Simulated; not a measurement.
Reactions of C2H6AsNSi (`C#CN[AsH][SiH3]`).

Program: an electronic-structure code. Geometries: PBE0-D4/def2-TZVP. ΔE: electronic, gas phase. CCSD(T)/CBS adds triple-zeta CCSD(T) − MP2 to the extrapolated MP2 energy (def2 sets, frozen cores). This one scheme is used for every species. Functionals use def2-TZVPP. For As outer-core shells are correlated without core-valence functions, which leaves a few kJ/mol of doubt a bond. Scalar relativity is left out up to krypton. One conformer a species, not always the lowest.

| reaction | CCSD(T)/CBS(def2) (kJ/mol) |
| --- | --- |
| `C#CN[AsH][SiH3]` + H₂S → `C#CS` + `N[AsH][SiH3]` | -12 |
| `C#CN[AsH][SiH3]` + `CCN` → `C[AsH][SiH3]` + `C#CNCN` | -1 |
| `C#CN[AsH][SiH3]` + `C#CCOC` → `CO[AsH][SiH3]` + `C#CCNC#C` | -16 |
| `C#CN[AsH][SiH3]` + `CC=O` → `[SiH3][AsH2]` + `C#CNC(C)=O` | -64 |
| `C#CN[AsH][SiH3]` + `C#CCCC` → `CC[AsH][SiH3]` + `C#CCNC#C` | ? |
| `C#CN[AsH][SiH3]` + `CBCC` → `C#CCBCC` + `N[AsH][SiH3]` | ? |

Fill in the missing values. (Estimate.)

The program gave: `C#CN[AsH][SiH3]` + `C#CCCC` → `CC[AsH][SiH3]` + `C#CCNC#C`: +25.9 kJ/mol; `C#CN[AsH][SiH3]` + `CBCC` → `C#CCBCC` + `N[AsH][SiH3]`: -34.9 kJ/mol.

Largest T1 diagnostic: 0.015, for `C#CNC(C)=O`.

Wall-clock times of runs on species here: CCSD(T)/def2-TZVPP single point (17 runs), 0.3 s to 20 min each. They ran on 2 to 4 threads of various AMD EPYC, Arm Neoverse and Intel Xeon processors (where recorded), plus one NVIDIA H100 GPU for one of the runs. Some shared hosts and GPUs; development build.
